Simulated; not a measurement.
Hs, configuration [Rn] 5f14 6d6 7s2 (the NIST ground configuration).

Calculated with a radial shooting solver on a logarithmic mesh with Libxc functionals: scalar-relativistic Kohn-Sham, r2SCAN, spin-unpolarised, spherical densities, finite nucleus; meta-GGA in the generalised Kohn-Sham scheme; Fermi nuclear charge, rms radius 5.97 fm (estimated from 0.836 A^(1/3) + 0.57 fm).

Energy parts (eV):
part                       energy
total                 -1157314.25
kinetic                1486514.75
electron-nucleus      -3043887.15
Hartree                 417365.91
exchange-correlation    -17307.75

Orbitals (lengths in bohr, moments of r in powers of bohr; <r^-3> diverges for s and p1/2; r(90%) holds 90 % of the orbital's charge):
orbital  occ.  eigenvalue (eV)  r(90%)  <r^-3>      <r^2>   <1/r>
1s          2        -174301.3  0.0199       -  0.0001598   170.6
2s          2        -34895.82  0.0696       -   0.002333   40.33
2p          6        -26883.26  0.0717   97510   0.002341   29.85
3s          2        -9269.868   0.169       -    0.01509   14.51
3p          6        -7114.621   0.185   25300    0.01763   11.66
3d         10        -5698.038   0.175    2336    0.01499   10.55
4s          2        -2596.485   0.350       -    0.06765   6.350
4p          6        -1896.518   0.391    7229    0.08376   5.277
4d         10        -1354.428   0.413   626.9    0.09044   4.731
4f         14        -836.4776   0.408   146.3    0.08291   4.375
5s          2        -644.5086   0.688       -     0.2674   2.971
5p          6        -416.1390   0.794    1970     0.3529   2.469
5d         10        -222.2986   0.920   149.2     0.4599   2.101
6s          2        -106.3681    1.45       -      1.181   1.317
6p          6         -48.3917    1.86   350.5      1.891   1.007
5f         14         -43.7763    1.22   23.42     0.7545   1.630
7s          2          -7.9388    4.07       -      8.715  0.4574
6d          6          -5.2692    3.25   12.30      5.136  0.6278

The highest occupied level is 6d at -5.269 eV. Summed over all electrons, <r^2> = 82.78 bohr^2, which gives a Langevin (diamagnetic) susceptibility term of -65.6 x 10^-6 cm^3/mol.

The calculation behind this took 0.19 s of wall time on one thread (processor not recorded).
